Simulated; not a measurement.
A set of 12 reactions (ligand exchange), with CCSD(T)/CBS values in kJ/mol:

```
                                                                      reaction     ΔE
           `O[SiH2]O[SiH2]S` + `O[SiH](O)S` → `O[SiH2]S[SiH](O)O` + `O[SiH2]S`   48.2
                                    `BC[SiH](C)F` + HCl → `BC[SiH](C)Cl` + H–F   34.8
             `[F][Zr]([F])([F])[F]` + `CNC` → `C[N](C)[Zr]([F])([F])[F]` + H–F   97.8
                       `[OH][Sc]([F])[Cl]` + NH₃ → `[NH2][Sc]([OH])[Cl]` + H–F  112.5
        `S[SiH](Cl)Cl` + `[NH2][GeH2][Cl]` → `[Cl][GeH2][NH][SiH](Cl)Cl` + H₂S  -15.6
                           `C#[C][SnH2][C]#C` + H–F → `C#[C][SnH2][F]` + `C#C`  -34.5
`[CH3][GeH]([SiH3])[Cl]` + `N=C[SeH]` → `[SiH3]/N=C\[SeH]` + `[CH3][GeH2][Cl]`  -27.5
                                 `B[O][GeH2][F]` + H–F → `[F][GeH2][F]` + `BO`  -26.8
                       `N=[CH][AlH][NH2]` + CH₃NH₂ → `C[NH][AlH][NH2]` + `C=N`  -94.9
                  `[NH2][Sc]([NH2])[OH]` + NH₃ → `[NH2][Sc]([NH2])[NH2]` + H₂O   77.2
                             `[BH2][GeH2][F]` + PH₃ → `[BH2][GeH2][PH2]` + H–F   22.9
                                `[NH2][Cd][OH]` + NH₃ → `[NH2][Cd][NH2]` + H₂O   16.2
```

Computed with an electronic-structure code on PBE0-D4/def2-TZVP structures; ΔE is electronic, products minus reactants. CCSD(T)/CBS adds triple-zeta CCSD(T) − MP2 to the extrapolated MP2 energy (def2 sets, frozen cores). This one scheme is used for every species. Functionals use def2-TZVPP. B3LYP here is the variant with VWN-RPA as its local correlation; programs differ in this. def2 core potentials past Kr. For Cd, Ge, Sc, Se, Sn, Zr outer-core shells are correlated without core-valence functions, which leaves a few kJ/mol of doubt a bond. Scalar relativity is left out up to krypton. Each species was taken in one conformer, which may not be the lowest.

**Question.** Give the mean, mean absolute and largest difference (level minus CCSD(T)/CBS, kJ/mol) for: PBE0-D4, B3LYP-D4, ωB97X-V, ωB97M-V, B2PLYP, PBE, PBE0, B3LYP, HF/def2-TZVPP, MP2/def2-TZVPP, CCSD/def2-TZVPP, HF/def2-QZVPP, SCS-MP2/def2-QZVPP, MP2/CBS(def2). (Estimate.)

**Answer.** The program gave:
```
             level  mean  mean absolute  largest
           PBE0-D4   0.2            5.4    -11.5
          B3LYP-D4   1.4            5.7    -13.5
           ωB97X-V   3.7            7.5     18.6
           ωB97M-V   2.3            5.6     15.1
            B2PLYP   3.2            7.4     15.0
               PBE   2.2            9.4     19.6
              PBE0   2.0            6.6     14.3
             B3LYP   4.7           10.8     21.9
     HF/def2-TZVPP   7.8           15.5     37.4
    MP2/def2-TZVPP  -0.9            3.8     13.0
   CCSD/def2-TZVPP   2.5            4.0      9.1
     HF/def2-QZVPP   8.0           17.0     39.8
SCS-MP2/def2-QZVPP   0.9            3.6     10.4
     MP2/CBS(def2)  -2.2            4.0     -7.4
```

The largest T1 diagnostic in the set is 0.018, for `[F][Zr]([F])([F])[F]` (customary mark 0.02).

CCSD(T)/CBS is a level of theory with its own doubt, and the functionals carry their triple-zeta basis error, so these figures describe this set and don't rank the functionals.

Wall times of runs on species here (2 to 13 atoms): PBE0-D4/def2-TZVPP single point (40 runs), 0.15 to 7 s each on 2 to 4 threads, plus one NVIDIA H100 GPU for 3 of the runs; B97M-V/def2-TZVPP single point (35 runs), 0.45 to 17 s each on 2 to 4 threads, plus one NVIDIA H100 GPU for one of the runs; wB97M-V/def2-TZVPP single point (40 runs), 0.55 to 20 s each on 2 to 4 threads, plus one NVIDIA H100 GPU for 3 of the runs; CCSD(T)/def2-QZVPP single point (10 runs), 0.75 to 37 s each on 2 threads, plus one NVIDIA H100 GPU for one of the runs; PBE0-D4/def2-TZVP relaxation (40 runs), 0.6 to 92 s each on 2 to 4 threads, plus one NVIDIA H100 GPU for 3 of the runs; PBE0-D4/def2-TZVP vibrational analysis (35 runs), 0.8 s to 5.7 min each on 2 to 4 threads, plus one NVIDIA H100 GPU for one of the runs. They ran on various AMD EPYC, Arm Neoverse and Intel Xeon processors (where recorded). Some hosts and some GPUs were shared, and the program was a development build.
